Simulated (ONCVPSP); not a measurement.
## revPBE ONCV dataset for europium, scalar-relativistic all-electron reference.

```
Element                 : europium (Eu)
Generator               : ONCVPSP 4.0.1
Type                    : optimised norm-conserving Vanderbilt (ONCV)
Functional              : revPBE
Relativity              : scalar-relativistic
Frozen core             : [Kr] 4d10
Valence charge          : 17
Reference configuration : 4f7 5s2 5p6 6s2
Partial waves           : 5s+6s: rc 1.80 bohr, ncon 3, nbas 6, qcut 8.4 1/bohr, 3 projectors, debl 2 Ha; 5p: rc 1.65 bohr, ncon 4, nbas 7, qcut 4.3 1/bohr, 2 projectors, debl 3.9 Ha; d scattering state at 0.31 Ha: rc 1.60 bohr, ncon 3, nbas 6, qcut 7 1/bohr, 2 projectors, debl 0.4 Ha; 4f: rc 1.00 bohr, ncon 4, nbas 9, qcut 19.8 1/bohr, 3 projectors, debl 3.1 Ha
Local potential         : polynomial inside 0.95 bohr (lpopt 4, dvloc0 1 Ha)
Core correction         : polynomial model core, fcfact 0.3
```

(1) Does the generator finish with these settings?

Results:

(1) No. ONCVPSP 4.0.1 stopped with "sratom123: lschfb convergence ERROR n,l,iter= 4 3 4": the all-electron bound-state solver failed for one shell.

Run time: the ONCVPSP run behind this lasted 0.05 s of wall time on one thread (processor not recorded).
